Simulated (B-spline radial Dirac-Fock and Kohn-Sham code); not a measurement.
Atomic protactinium: differential elastic cross section for electrons at 498 eV

Level of theory: relativistic (Dirac) partial waves in the static field of the Dirac-Fock atom with Furness-McCarthy exchange, without polarisation or absorption potentials; a radial finite-basis atomic code.

The run's input, task.json:

```json
{"items": [{
  "Z": 91,
  "q": 0,
  "cfg": [[1, 0, 2], [2, 0, 2], [2, 1, 6], [3, 0, 2], [3, 1, 6], [3, 2, 10], [4, 0, 2], [4, 1, 6], [4, 2, 10], [4, 3, 14], [5, 0, 2], [5, 1, 6], [5, 2, 10], [5, 3, 2], [6, 0, 2], [6, 1, 6], [6, 2, 1], [7, 0, 2]],
  "A": 231,
  "rrms": 5.6995,
  "do": "elastic",
  "energies": [[498.0, 0]],
  "theta": [0, 0.5, 1, 2, 4, 8, 12, 16, 24, 32, 45, 60, 75, 90, 105, 120, 135, 150, 165, 180]
}]}
```

Command: `python xray2_run.py task.json out`

| θ (°) | dσ/dΩ (Å²/sr) | Sherman function |
| --- | --- | --- |
| 0 | 96.2 | 0.000 |
| 0.5 | 95.3 | 0.000 |
| 1 | 92.8 | 0.000 |
| 2 | 83.5 | 0.000 |
| 4 | 56.6 | 0.000 |
| 8 | 18.0 | 0.002 |
| 12 | 6.54 | 0.007 |
| 16 | 3.26 | 0.012 |
| 24 | 1.20 | 0.007 |
| 32 | 0.347 | -0.055 |
| 45 | 0.223 | 0.004 |
| 60 | 0.233 | 0.137 |
| 75 | 0.00159 | -0.198 |
| 90 | 0.160 | -0.138 |
| 105 | 0.100 | -0.094 |
| 120 | 0.00884 | -0.315 |
| 135 | 0.0886 | -0.052 |
| 150 | 0.0118 | -0.195 |
| 165 | 0.133 | 0.000 |
| 180 | 0.336 | 0.000 |

Q: What integrated cross sections go with this distribution?

A: The total elastic cross section is 6.07 Å², the first transport cross section 1.18 Å² and the second, weighted with (3/2) sin²θ, 1.63 Å². The mean deflection is ⟨1 − cos θ⟩ = 0.194, and 8.4 % of the collisions scatter beyond 90°.

On this grid of angles the cross section has minima near 45°, 75°, 120°, 150°, from interference among the few low partial waves with large phase shifts.

Values without a named source are computed, but for edge energies of neutral atoms, which are taken from tables.
